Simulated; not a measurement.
Ti+, configuration [Ar] 3d2 4s1. Method: non-relativistic Kohn-Sham, SOGGA, spin-polarised, spherical densities, point nucleus; open shells are filled with parallel spins first; computed with a radial shooting solver on a logarithmic mesh with Libxc functionals.

Unscreened Slater integrals over Kohn-Sham orbitals (eV). They are taken over the spin-up orbitals. Empty in this configuration: 4p.

integral,value
"F0(4s,4s)",7.7962
"F0(4s,3d)",9.5677
"G2(4s,3d)",1.6118
"F0(4s,3p)",9.9586
"G1(4s,3p)",0.67225
"F0(4s,3s)",10.021
"G0(4s,3s)",0.47005
"F0(4s,4p)",6.9778
"G1(4s,4p)",4.5432
"F0(3d,3d)",16.879
"F2(3d,3d)",7.6177
"F4(3d,3d)",4.7030
"F0(3d,3p)",19.254
"F2(3d,3p)",8.8803
"G1(3d,3p)",11.061
"G3(3d,3p)",6.6112
"F0(3d,3s)",19.781
"G2(3d,3s)",8.2777
"F0(3d,4p)",8.0881
"F2(3d,4p)",2.1034
"G1(3d,4p)",1.1100
"G3(3d,4p)",0.87288
"F0(3p,3p)",22.583
"F2(3p,3p)",11.311
"F0(3p,3s)",23.321
"G1(3p,3s)",15.481
"F0(3p,4p)",8.3386
"F2(3p,4p)",1.5346
"G0(3p,4p)",0.39272
"G2(3p,4p)",0.45073
"F0(3s,3s)",24.139
"F0(3s,4p)",8.3813
"G1(3s,4p)",0.46956
"F0(4p,4p)",6.3989
"F2(4p,4p)",3.3920

Derived for the open shells (J is the average intra-shell exchange parameter used in DFT+U). 3d: Racah B = F2/49 - 5 F4/441 = 0.1021 eV, C = 35 F4/441 = 0.3733 eV, C/B = 3.65, F4/F2 = 0.617, J = (F2 + F4)/14 = 0.8801 eV.

Timing: the run behind this needed 0.18 s of wall time on one thread (processor not recorded).
